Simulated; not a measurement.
One start relaxed at several levels (unnamed code in def2-TZVP; correlated levels with the program's default frozen cores; the program runs unrestricted): FeH2, multiplicity 5.

```xyz
3

Fe    -0.0193    -0.0205    -0.2847
H      1.6147    -0.0139     0.1500
H     -1.5954     0.0343     0.1347
```
Charge 0, spin multiplicity 5.

MP2 started from a stationary point reached with r2SCANh/def2-TZVP; CCSD(T) started from a stationary point reached with r2SCANh/def2-TZVP. Bonds are judged by distance (1.2 times the sum of covalent radii, 1.32 for bridging hydrogen, 1.5 where pieces are held stiffly; atoms across a flat four-ring of two O, N, S or halogen bridges, and doubly bridged s-block atoms, are not joined).

The multiplicity alone is fixed; the levels may sit in different spatial states.

| level | first stationary point | lowering from it (kcal/mol) | final structure | point group | Fe–H bonds (Å) | lowest mode (cm⁻¹) | rough cost (core-s, shared machine) |
|---|---|---|---|---|---|---|---|
| r2SCANh | minimum | 0.0 | same bonds, bent, 165° | C2v | 1.639 | 212 | 400 |
| CAM-B3LYP | minimum | 0.0 | same bonds, linear | D∞h | 1.648 | 135 | 400 |
| MP2 | minimum | 0.0 | same bonds, linear | D∞h | 1.645 | 378 | 80 (from a pre-relaxed start) |
| CCSD(T) | minimum | 0.0 | same bonds, linear | D∞h | (withheld) | (withheld) | 700 (from a pre-relaxed start) |

### Question
Estimate the withheld CCSD(T) entries.

### Answer

- CCSD(T), Fe–H bonds (Å): 1.655
- CCSD(T), lowest mode (cm⁻¹): 259

No other multiplicity that converged ends lower.
r2SCANh: At the end point <S²> = 6.02.
CAM-B3LYP: At the end point <S²> = 6.01.
MP2, CCSD(T): At the end point <S²> of the reference = 6.03.
MP2, CCSD(T): Frozen core orbitals: 5, fewer than the noble-gas cores hold.
